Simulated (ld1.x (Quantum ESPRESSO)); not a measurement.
# Pseudopotential generation for americium (Am): TM, PBE, scalar-relativistic.

| Quantity | Value |
| --- | --- |
| Element | americium (Am) |
| Generator | ld1.x (Quantum ESPRESSO) 7.5 |
| Type | norm-conserving Troullier–Martins (Kleinman–Bylander form) |
| Functional | PBE |
| Relativity | scalar-relativistic |
| Frozen core | [Xe] 4f14 5d10 |
| Valence charge | 17 |
| Reference configuration | 5f6.5 6s2 6p6 6d0.5 7s2 7p0 |
| Partial waves | 6s (bound): rc 1.65 bohr; 6d (bound): rc 3.05 bohr; 5f (bound): rc 0.95 bohr; 6p (bound): rc 1.70 bohr |
| Local potential | the p channel |
| Core correction | none |

Occupied shells without a wave of their own: 7s. They enter only through the test configuration that unscreens the potential.

Q: Does the generator finish with these settings?

A: Yes, a potential is produced.

Q: Estimate the cutoffs (Ry, on a coarse ladder) from which the occupation-weighted sum of valence levels, in a spherical-Bessel basis at the reference potential, stays within 10 and 1 mRy of its value at 400 Ry.

A: 200 Ry and 260 Ry.

Q: What does a ghost test show?

A: No extra level below or beside the all-electron valence levels (s, d, f, p tested).

Q: Which valence shell sets the plane-wave cutoff?

A: 5f: its level needs 230 Ry to come within 1 mRy, against 90 Ry for 6s.

Its largest configuration-test error is -319 meV (5f7 6s2 6p6 6d0 7s0 7p0). 1 of 7 tests not solved or not reliable. Not counted: 5f7 6s2 6p6 6d0 7s1 7p1 (solver errors, printed error -13.3 eV).

The run behind this took 2.5 s (wall time) on one thread (processor not recorded).
